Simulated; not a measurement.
## Molecular dynamics of BF₂H₆NSi

input.yaml

```yaml
crystal:
  periodic: [false, false, false]
  atoms:
    - { symbol: B, position_ang: [-0.7737, -0.4174, -0.4347] }
    - { symbol: Si, position_ang: [1.2109, -0.7697, 0.6256] }
    - { symbol: F, position_ang: [-0.7243, -0.8148, -1.7163] }
    - { symbol: F, position_ang: [-1.815, -0.8788, 0.2771] }
    - { symbol: H, position_ang: [0.2202, 0.749, 0.1431] }
    - { symbol: "N", position_ang: [-0.8262, 1.3867, -0.4002] }
    - { symbol: H, position_ang: [2.3917, -0.5051, -0.2015] }
    - { symbol: H, position_ang: [1.4514, -0.1668, 1.9438] }
    - { symbol: H, position_ang: [1.167, -2.2131, 0.8518] }
    - { symbol: H, position_ang: [-1.5306, 1.7785, 0.201] }
    - { symbol: H, position_ang: [-0.7715, 1.8517, -1.2897] }
magnetization:
  spin_polarized: true
basis:
  gaussian: { orbitals: STO-3G }
hamiltonian:
  xc: hf
md:
  timestep: 0.5
  n_steps: 150
  ensemble: nve
  temperature: 300.0
  initial_velocities: maxwell_boltzmann
  seed: 153402
```

Launched with:

```bash
$ dft run input.yaml --threads 1 --pin off --max-ram 2048MiB --backend cpu --events-out ev --progress --plain --runs-dir out
```

It starts from a rough guess of a transition structure, not a stationary point.

Output, in part (one step line in 6, the closing report, with atoms numbered from 0):

```
md step     0: t =     0.00 fs  T =   300.0 K  F+E_penalty+E_count = -15327.03511240 eV  E_kin = 0.349002 eV  conserved = -15326.68611041 eV  (32 SCF iters)
md step     6: t =     3.00 fs  T =  1105.4 K  F+E_penalty+E_count = -15327.98283601 eV  E_kin = 1.285997 eV  conserved = -15326.69683925 eV  (25 SCF iters)
md step    12: t =     6.00 fs  T =  1654.9 K  F+E_penalty+E_count = -15328.63412990 eV  E_kin = 1.925191 eV  conserved = -15326.70893915 eV  (24 SCF iters)
md step    18: t =     9.00 fs  T =  1256.4 K  F+E_penalty+E_count = -15328.15000501 eV  E_kin = 1.461660 eV  conserved = -15326.68834543 eV  (28 SCF iters)
md step    24: t =    12.00 fs  T =  1974.6 K  F+E_penalty+E_count = -15328.99271628 eV  E_kin = 2.297092 eV  conserved = -15326.69562432 eV  (51 SCF iters)
md step    30: t =    15.00 fs  T =  2163.5 K  F+E_penalty+E_count = -15329.19681802 eV  E_kin = 2.516893 eV  conserved = -15326.67992459 eV  (24 SCF iters)
md step    36: t =    18.00 fs  T =  1988.1 K  F+E_penalty+E_count = -15329.00295792 eV  E_kin = 2.312845 eV  conserved = -15326.69011295 eV  (26 SCF iters)
md step    42: t =    21.00 fs  T =  1819.9 K  F+E_penalty+E_count = -15328.81316674 eV  E_kin = 2.117115 eV  conserved = -15326.69605218 eV  (26 SCF iters)
md step    48: t =    24.00 fs  T =  1946.5 K  F+E_penalty+E_count = -15328.96129126 eV  E_kin = 2.264495 eV  conserved = -15326.69679604 eV  (24 SCF iters)
md step    54: t =    27.00 fs  T =  1352.8 K  F+E_penalty+E_count = -15328.26371309 eV  E_kin = 1.573748 eV  conserved = -15326.68996514 eV  (25 SCF iters)
md step    60: t =    30.00 fs  T =  1566.7 K  F+E_penalty+E_count = -15328.52783599 eV  E_kin = 1.822645 eV  conserved = -15326.70519137 eV  (24 SCF iters)
md step    66: t =    33.00 fs  T =  1777.2 K  F+E_penalty+E_count = -15328.77108794 eV  E_kin = 2.067443 eV  conserved = -15326.70364493 eV  (42 SCF iters)
md step    72: t =    36.00 fs  T =  1320.0 K  F+E_penalty+E_count = -15328.22417797 eV  E_kin = 1.535640 eV  conserved = -15326.68853799 eV  (27 SCF iters)
md step    78: t =    39.00 fs  T =  1715.2 K  F+E_penalty+E_count = -15328.70285307 eV  E_kin = 1.995373 eV  conserved = -15326.70747970 eV  (26 SCF iters)
md step    84: t =    42.00 fs  T =  1378.2 K  F+E_penalty+E_count = -15328.29754443 eV  E_kin = 1.603258 eV  conserved = -15326.69428657 eV  (26 SCF iters)
md step    90: t =    45.00 fs  T =  1141.3 K  F+E_penalty+E_count = -15328.01497047 eV  E_kin = 1.327726 eV  conserved = -15326.68724430 eV  (29 SCF iters)
md step    96: t =    48.00 fs  T =  2031.4 K  F+E_penalty+E_count = -15329.06959800 eV  E_kin = 2.363235 eV  conserved = -15326.70636255 eV  (25 SCF iters)
md step   102: t =    51.00 fs  T =  1662.9 K  F+E_penalty+E_count = -15328.62374563 eV  E_kin = 1.934508 eV  conserved = -15326.68923714 eV  (24 SCF iters)
md step   108: t =    54.00 fs  T =  1177.1 K  F+E_penalty+E_count = -15328.05347973 eV  E_kin = 1.369334 eV  conserved = -15326.68414528 eV  (25 SCF iters)
md step   114: t =    57.00 fs  T =  2118.0 K  F+E_penalty+E_count = -15329.17274581 eV  E_kin = 2.463908 eV  conserved = -15326.70883829 eV  (25 SCF iters)
md step   120: t =    60.00 fs  T =  2073.2 K  F+E_penalty+E_count = -15329.11810173 eV  E_kin = 2.411864 eV  conserved = -15326.70623771 eV  (24 SCF iters)
md step   126: t =    63.00 fs  T =  1586.2 K  F+E_penalty+E_count = -15328.53035880 eV  E_kin = 1.845312 eV  conserved = -15326.68504723 eV  (25 SCF iters)
md step   132: t =    66.00 fs  T =  2510.2 K  F+E_penalty+E_count = -15329.63025475 eV  E_kin = 2.920191 eV  conserved = -15326.71006415 eV  (25 SCF iters)
md step   138: t =    69.00 fs  T =  1379.3 K  F+E_penalty+E_count = -15328.29809015 eV  E_kin = 1.604605 eV  conserved = -15326.69348507 eV  (25 SCF iters)
md step   144: t =    72.00 fs  T =  1687.6 K  F+E_penalty+E_count = -15328.65235768 eV  E_kin = 1.963246 eV  conserved = -15326.68911199 eV  (26 SCF iters)
md step   150: t =    75.00 fs  T =  2381.4 K  F+E_penalty+E_count = -15329.47736539 eV  E_kin = 2.770355 eV  conserved = -15326.70701004 eV  (45 SCF iters)
Total energy: -15329.47736539 eV, -563.3479024851 hartree
Atom 0 at    -0.545516    -0.807186    -0.350494 Å, force     2.874166    -0.433844     0.838897 eV/Å
Atom 1 at     1.230049    -1.017591     0.634629 Å, force    -1.802629    -0.687085    -1.535162 eV/Å
Atom 2 at    -0.670763    -0.937295    -1.616803 Å, force     0.825481     0.441047    -2.821925 eV/Å
Atom 3 at    -1.661346    -0.998838     0.216913 Å, force    -2.706271     0.155005     2.582029 eV/Å
Atom 4 at    -0.544915     3.052346    -0.700992 Å, force     1.473249     0.734981     0.213974 eV/Å
Atom 5 at    -1.183848     2.301704    -0.472034 Å, force    -0.005442    -0.517762    -1.787690 eV/Å
Atom 6 at     2.321600    -1.065579    -0.231383 Å, force     0.675436     0.412377    -0.675106 eV/Å
Atom 7 at     1.537123    -0.183528     1.701936 Å, force     0.012930     0.601397     0.875633 eV/Å
Atom 8 at     1.109236    -2.369860     1.021425 Å, force     0.075334    -0.275219     0.735237 eV/Å
Atom 9 at    -1.679554     2.690628     0.353448 Å, force    -1.001086    -0.262556    -1.041981 eV/Å
Atom 10 at    -1.731141     2.313542    -1.393248 Å, force    -0.421169    -0.168341     2.616094 eV/Å
Dipole moment:    -0.118577     0.552088    -0.009205 e Å
```

The run went to its last step. The conserved energy stayed within 3.3 meV per atom of its start (net change -1.9 meV per atom), so there is no drift, though single steps change it by up to 33 meV in the whole system, a sign of fast motions only just resolved. The system heated up, since it started high on the potential surface and ran downhill. A run of 0.075 ps of so small a system gives no equilibrium averages. The orbitals stay closed-shell, which can raise the energy where a bond breaks towards radicals; this wasn't checked here. Limits of this set-up: minimal basis.

The step under study would form B1–N6, Si2–H5 and break B1–Si2, H5–N6. These pairs go: B1–N6 1.81 → 3.18 Å, Si2–H5 1.88 → 4.64 Å, B1–Si2 2.28 → 2.04 Å, H5–N6 1.34 → 1.01 Å. In the last frame they stand as before the step (other bonds may differ from the relaxed reactants and products). It ends as BF2H3Si + H3N. Pairs count as bonded within 1.25 times the sum of covalent radii (0.12 Å more for H–H).

Last frame:

```xyz
11
Properties=species:S:1:pos:R:3
B -0.545 -0.807 -0.350
Si 1.230 -1.018 0.635
F -0.671 -0.937 -1.617
F -1.661 -0.999 0.217
H -0.545 3.052 -0.701
N -1.184 2.302 -0.472
H 2.322 -1.066 -0.231
H 1.537 -0.183 1.702
H 1.109 -2.370 1.021
H -1.680 2.691 0.353
H -1.731 2.313 -1.393
```

The run took 110 s on 1 thread of Arm Neoverse V1 (shared host), peak memory 0.09 GiB.
